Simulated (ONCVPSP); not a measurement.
**Logarithmic derivatives: bismuth (Bi), ONCV**

ONCVPSP 4.0.1 input, shortened (lines: element, Z, core and valence counts, functional; n l f; lmax; l rc ep ncon nbas qcut; lloc lpopt rc5 dvloc0; l nproj debl; icmod fcfact rcfact), Wu-Cohen, scalar-relativistic:

```
  Bi 83.00   12    3  -118130      upf
    1    0    2.00
    2    0    2.00
    2    1    6.00
    3    0    2.00
    3    1    6.00
    3    2   10.00
    4    0    2.00
    4    1    6.00
    4    2   10.00
    4    3   14.00
    5    0    2.00
    5    1    6.00
    5    2   10.00
    6    0    1.00
    6    1    4.00
    2
    0    1.75    0.00    4    9    3.20
    1    2.10    0.00    3    7    3.90
    2    1.45    0.00    3    7    8.90
    4    5    1.35    0.00
    0    3    3.90
    1    2    0.70
    2    2    3.60
    1    0.45    0.00
```

The phase is arctan(r·R′/R) of the radial function R(r), unwrapped; energies in Ha, scanned from -3 to 5 Ha. A pole is an energy at which the radial function vanishes at the test radius. The pseudo phase is shifted by a multiple of π to meet the all-electron one at the reference energy, and phase errors are pseudo minus all-electron; the curves can meet again beyond the range given. Levels narrower than the energy grid can be missing from the lists of poles. Where the grid stepped over a known ghost or core level, its pole and its step of π were put in at the level’s energy.

Task: For each channel, where are the poles, and over which energies does the pseudopotential scatter like the atom?

Result:

```json
{"channel": "s", "radius (bohr)": "1.77", "reference energy (Ha)": "-0.57", "poles, all-electron": "2.93", "poles, pseudo": "2.93", "unbroken range about the reference energy with phases within 0.05 rad": "below 4.3", "phase error 1 Ha above the reference energy (rad)": "-0.001"}
{"channel": "p", "radius (bohr)": "2.13", "reference energy (Ha)": "-0.19", "poles, all-electron": "2.22", "poles, pseudo": "-0.24, 2.21", "unbroken range about the reference energy with phases within 0.05 rad": "-0.2 to 3.7", "phase error 1 Ha above the reference energy (rad)": "+0.000"}
{"channel": "d", "radius (bohr)": "1.47", "reference energy (Ha)": "-1.05", "poles, all-electron": "0.55", "poles, pseudo": "0.55", "unbroken range about the reference energy with phases within 0.05 rad": "the whole range", "phase error 1 Ha above the reference energy (rad)": "+0.000"}
```

Note: ghosts flagged at negative energy: p at -6.5 eV; GHOST(+) flagged for s at 118.6 eV, s at 378.6 eV. A true bound ghost makes a file unfit for plane-wave use.

Phases in the d channel:

| E (Ha) | all-electron | pseudo |
| --- | --- | --- |
| -2.98 | 0.846 | 0.846 |
| -2.54 | 0.556 | 0.556 |
| -2.10 | 0.003 | 0.003 |
| -1.66 | -0.670 | -0.670 |
| -1.22 | -1.085 | -1.085 |
| -0.78 | -1.299 | -1.299 |
| -0.34 | -1.424 | -1.424 |
| 0.10 | -1.508 | -1.508 |
| 0.54 | -1.570 | -1.570 |
| 0.98 | -1.621 | -1.621 |
| 1.42 | -1.667 | -1.667 |
| 1.86 | -1.712 | -1.712 |
| 2.30 | -1.759 | -1.759 |
| 2.74 | -1.813 | -1.813 |
| 3.18 | -1.881 | -1.881 |
| 3.62 | -1.972 | -1.972 |
| 4.06 | -2.106 | -2.106 |
| 4.50 | -2.326 | -2.328 |
| 4.94 | -2.710 | -2.714 |

Cost: the ONCVPSP run behind this took 5.5 s on one thread (processor not recorded).
